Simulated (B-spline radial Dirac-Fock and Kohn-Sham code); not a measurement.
Method: Dirac-Fock orbitals of the configuration average with a finite nucleus. Computed with a radial finite-basis atomic code.

Question: This computed X-ray form factor belongs to an atom or ion in its tabulated ground configuration. Which?

```tsv
sin θ/λ (Å⁻¹)	f₀
0.8	14.521
0.9	14.399
1.1	14.118
1.4	13.620
1.6	13.246
3	10.274
3.5	9.291
5	7.076
6	6.117
```

Answer: No⁸⁷⁺, with 15 electrons in [Ne] 3s2 3p3. f₀ tends to the number of electrons as s goes to zero, which the first rows give only roughly, and the rate of fall reflects the nuclear charge, 102.

Question: This computed X-ray form factor belongs to an atom or ion in its tabulated ground configuration. Which?

```csv
sin θ/λ (Å⁻¹),f₀
0.04,71.881
0.09,71.399
0.13,70.758
0.16,70.136
0.35,63.906
0.43,60.487
0.63,51.456
0.93,39.799
1.37,28.440
```

Answer: Cm²⁴⁺, with 72 electrons in [Xe] 4f14 5d4. f₀ tends to the number of electrons as s goes to zero, which the first rows give only roughly, and the rate of fall reflects the nuclear charge, 96.

Question: This computed X-ray form factor belongs to an atom or ion in its tabulated ground configuration. Which?

| sin θ/λ (Å⁻¹) | f₀ |
| --- | --- |
| 0.2 | 20.908 |
| 0.4 | 20.635 |
| 0.5 | 20.434 |
| 0.6 | 20.192 |
| 0.9 | 19.246 |
| 1.2 | 18.031 |
| 1.8 | 15.160 |
| 3 | 9.858 |
| 5 | 5.851 |

Answer: Fr⁶⁶⁺, with 21 electrons in [Ar] 3d3. f₀ tends to the number of electrons as s goes to zero, which the first rows give only roughly, and the rate of fall reflects the nuclear charge, 87.

Question: This computed X-ray form factor belongs to an atom or ion in its tabulated ground configuration. Which?

```
sin θ/λ (Å⁻¹)      f₀
         0.07  41.939
         0.08  41.920
          0.2  41.505
         0.25  41.231
         0.77  35.564
          1.2  29.017
          1.5  24.741
         1.88  20.389
         2.35  16.698
```

Answer: Bk⁵⁵⁺, with 42 electrons in [Kr] 4d6. f₀ tends to the number of electrons as s goes to zero, which the first rows give only roughly, and the rate of fall reflects the nuclear charge, 97.

Question: This computed X-ray form factor belongs to an atom or ion in its tabulated ground configuration. Which?

| sin θ/λ (Å⁻¹) | f₀ |
| --- | --- |
| 0.05 | 24.991 |
| 0.15 | 24.922 |
| 0.6 | 23.793 |
| 0.8 | 22.910 |
| 1 | 21.842 |
| 1.6 | 17.963 |
| 2 | 15.250 |
| 2.5 | 12.194 |
| 4 | 6.806 |

Answer: Bi⁵⁸⁺, with 25 electrons in [Ar] 3d7. f₀ tends to the number of electrons as s goes to zero, which the first rows give only roughly, and the rate of fall reflects the nuclear charge, 83.
